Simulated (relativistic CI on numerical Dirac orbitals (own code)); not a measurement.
**What each ingredient does to the levels of Db¹⁰²⁺**

Base calculation: Dirac-Coulomb-Breit CI, separate exchange-only KLI orbitals for each configuration, model QED (radiative potential, 1s self-energy scaled to tabulated hydrogen-like ionisation energies), unscaled Slater integrals.

Configuration list (outside the closed core 1s2): 2s, 2p, 3s, 3p, 3d, 4s, 4p, 4d, 4f, 5s, 5p, 5d, 5f, 5g, 6s, 6p, 6d. Levels of other configurations are missing.

Variants: (1) configuration mixing switched off; (2) non-relativistic limit. Shifts of the energy above 2s ²S1/2, in eV, for the lowest level and the first level of each name with at least 55 % of one term (blank where a level changes its place among those of its configuration and J or its character, or is not in the variant):

| Level | Base | Δ(1) | Δ(2) |
| --- | --- | --- | --- |
| 2s ²S1/2 | 0.0 | 0.0 | 0.0 |
| 2p ²P°1/2 | 333.0 | +0.4 | -137.4 |
| 2p ²P°3/2 | 8533.2 | -0.3 | -8337.6 |
| 3s ²S1/2 | 26609.3 | -0.5 | -6359.9 |
| 3p ²P°1/2 | 26689.0 | -0.5 | -6384.7 |
| 3p ²P°3/2 | 29143.0 | -0.4 | -8838.7 |
| 3d ²D3/2 | 29150.1 | -0.3 | -8821.9 |
| 3d ²D5/2 | 29709.2 | -0.3 | -9381.0 |
| 4s ²S1/2 | 35503.0 | -0.4 | -8190.3 |
| 4p ²P°1/2 | 35533.4 | -0.6 | -8197.9 |
| 4p ²P°3/2 | 36550.9 | -0.4 | -9215.4 |
| 4d ²D3/2 | 36554.2 | -0.3 | -9208.9 |
| 4f ²F°5/2 | 36792.5 | -0.3 | -9446.6 |
| 4d ²D5/2 | 36793.0 | -0.3 | -9447.7 |

At this charge energies of transitions that change n are usually good to better than 1 %, and those within a shell (Δn = 0) to a few per cent.

Ionisation energy from the two ground configurations alone: base 46005.9 eV.

Run times: 3 timed runs behind this took 0.2 to 0.99 s of wall time each, on one thread (processor not recorded).
